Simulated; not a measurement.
**Abstraction of H: C2H4Ge + SiH2(SiH2)Cl → GeH3(CC) + SiH2(SiH3)Cl**

Species: C2H4Ge `C#[C][GeH3]`, singlet; SiH2(SiH2)Cl, doublet; GeH3(CC), doublet; SiH2(SiH3)Cl, singlet. A radical takes H: the energy is the difference in strength between the C–H bond broken and the Si–H bond made.

Shapes, held fixed at every level: PBE0-D4/def2-TZVP. Flexible molecules stand in one conformer, not always the lowest. Programs: an electronic-structure code. The zero-point and thermal change to 298 K, harmonic and unscaled (PBE0-D4/def2-TZVP), is -5.4 kJ/mol.

| level | kind | ΔH(298 K) (kJ/mol) | core time (sum over the molecules) |
| --- | --- | --- | --- |
| HF/def2-SVP | Hartree–Fock | +130.8 | – |
| HF/def2-TZVPP | Hartree–Fock | +133.2 | – |
| SPW92/def2-TZVPP | LDA | +207.4 | 12 s |
| PBE-D4/def2-TZVPP | GGA | +193.2 | 26 s |
| r2SCAN-D4/def2-TZVPP | meta-GGA | +182.9 | 47 s |
| PBE0-D4/def2-TZVPP | global hybrid | +191.3 | 30 s |
| r2SCAN0-D4/def2-TZVPP | global hybrid | +182.2 | 53 s |
| B2PLYP/def2-TZVPP | double hybrid | +188.6 | 42 s |

B2PLYP/def2-TZVPP gives ΔH(298 K) = +188.6 kJ/mol; the levels span +130.8 to +207.4. The median of the levels is +185.7. No measured value is set beside it here. Spin contamination: GeH3(CC) (⟨S²⟩ up to 1.14). Open shells run unrestricted unless RO is named. Relativity is left out for Ge unless named. Correlated rows may include outer-core shells of Ge, which these sets cover unevenly. Core time is wall time times threads, on shared x86 and Arm servers, and rough.

Cost: 36 timed runs behind this (inputs of 6 to 8 atoms) took 0.8 s to 1.8 min of wall time each (median 4.5 s), on 2 threads (processor not recorded). For example: PBE-D4/def2-TZVPP single point (4 runs), 1.6 to 5.5 s each; PBE0-D4/def2-TZVPP single point (4 runs), 1.6 to 6 s each; r2SCAN0-D4/def2-TZVPP single point (4 runs), 2.6 to 12 s each; PBE0-D4/def2-TZVP vibrational analysis (4 runs), 69 s to 1.7 min each. Each time covers all that its run computed. The program was a development build.
